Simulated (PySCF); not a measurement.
## C₆ coefficients of unlike pairs at UHF

Calculated with PySCF 2.14 from the dipole response of each species, C₆(A,B) = (3/π) ∫ α_A(iu) α_B(iu) du, in atomic units, from isotropic polarisabilities. For ions this is the dispersion term alone; charge-induced terms of lower order in 1/R come first.

```json
{"species": "F+", "configuration": "[He] 2s2 2p4 (3P)", "basis": "dyall-av3z (15s9p3d2f)", "relativity": "none", "α (bohr³)": "1.710", "C₆ (like pair)": "3.119"}
{"species": "Nb(2+)", "configuration": "[Kr] 4d3 (4F)", "basis": "aug-cc-pwCVTZ-PP with ECP28MDF (8s8p7d4f3g)", "relativity": "core potential", "α (bohr³)": "10.31", "C₆ (like pair)": "53.46"}
{"species": "C+", "configuration": "[He] 2s2 2p1 (2P)", "basis": "aug-cc-pVDZ (4s3p2d)", "relativity": "none", "α (bohr³)": "6.342", "C₆ (like pair)": "15.18"}
{"species": "At", "configuration": "[Xe] 4f14 5d10 6s2 6p5 (2P)", "basis": "aug-cc-pwCVDZ-PP with ECP60MDF (6s5p4d1f)", "relativity": "core potential", "α (bohr³)": "36.66", "C₆ (like pair)": "452.6"}
```

**Question.** Estimate C₆ for Nb(2+) with F+.

**Answer.** The integral gives 12.41. The combination rule 2 C_A C_B / (C_A α_B/α_A + C_B α_A/α_B) gives 12.05 and the geometric mean 12.91.

No spin-orbit coupling is included.

The other pairs:

```csv
pair,C₆
"At, Nb(2+)",151.7
"At, F+",33.11
"C+, Nb(2+)",27.99
"C+, F+",6.155
"At, C+",82.71
```
